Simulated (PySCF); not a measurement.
# Spinor energies of No⁶⁶⁺ (nobelium, charge +66)

Start: [Kr]. Calculated with PySCF 2.14 in an even-tempered Gaussian basis (17 s from 5.5 bohr⁻², ratio 2.6; 16 p from 7.1 bohr⁻², ratio 2.6; 11 d from 7.1 bohr⁻², ratio 2.6; 5 f from 7.3 bohr⁻², ratio 2.8): generalised Hartree-Fock with the X2C-1e Hamiltonian and a Gaussian nucleus; spin-orbit coupling (SO) screened by Boettger's factors.

```
spinor shell  electrons  ε, screened SO (eV)  weight of nominal j (screened SO)  rms radius, screened SO (bohr)
       1s1/2          2            -154275.5                              1.000                          0.0129
       2s1/2          2             -33567.8                              1.000                          0.0525
       2p1/2          2             -32613.9                              1.000                          0.0434
       2p3/2          4             -26125.9                              1.000                          0.0543
       3s1/2          2             -11732.4                              1.000                           0.133
       3p1/2          2             -11309.1                              1.000                           0.125
       3p3/2          4              -9702.9                              1.000                           0.145
       3d3/2          4              -9078.6                              1.000                           0.125
       3d5/2          6              -8770.5                              1.000                           0.130
       4s1/2          2              -5595.6                              1.000                           0.268
       4p1/2          2              -5395.6                              1.000                           0.262
```

Problem. Where does 4p3/2 lie, and what is the 4p spin-orbit splitting (screened SO)?

Solution. At -4851.8 eV, 543.84 eV above 4p1/2.

| quantity | screened SO |
| --- | --- |
| E (hartree) | -32923.43430 |
| M_J | 0 |
| ⟨J²⟩ | 0.000 |
| ⟨L²⟩ | 0.358 |
| ⟨S²⟩ | 0.358 |

Breit and QED terms are absent; they matter most for the inner s and p1/2 levels.

Densities and radii are taken from the X2C orbitals without a picture-change correction, which distorts them close to the nucleus.

Timing: the PySCF run behind this took 22 s of wall time on one thread of Arm Neoverse V1. The host was shared with other jobs, which can slow a run. Work shared with other runs, such as the integrals, isn't counted.
